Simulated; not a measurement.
Species: O2+. Configuration: 1s1 2s2 2p2 3p1 (not the ground configuration).

Method: scalar-relativistic Kohn-Sham, LDA (Slater exchange, Perdew-Wang correlation), spin-polarised, spherical densities, finite nucleus; open shells are filled with parallel spins first; Fermi nuclear charge, rms radius 2.6991 fm; computed with a radial shooting solver on a logarithmic mesh with Libxc functionals.

Energy parts (hartree):
| part | energy |
|---|---|
| total | -51.85555 |
| kinetic | 51.73203 |
| electron-nucleus | -117.07182 |
| Hartree | 18.81563 |
| exchange-correlation | -5.33139 |

Orbitals (lengths in bohr, moments of r in powers of bohr):
orbital  occ.  eigenvalue (hartree)     <r^4>
1s up       1             -23.87865  0.006248
1s down     0             -22.13750  0.006968
2s up       1              -2.86968     1.760
2s down     1              -2.58555     2.121
2p up       2              -2.40398     1.483
2p down     0              -2.07770     1.999
3p up       1              -0.61094     135.0
3p down     0              -0.52397     187.2

The highest occupied level is 3p up at -16.625 eV. The configuration is held as typed, so some empty levels lie below it. Summed over all electrons, <r^2> = 13.14 bohr^2, which gives a Langevin (diamagnetic) susceptibility term of -10.4 x 10^-6 cm^3/mol. The spin density at the nucleus is 163.8 e/bohr^3 (1s 162.6, 2s 1.2).

Cost: the run behind this needed 0.07 s of wall time on one thread (processor not recorded).
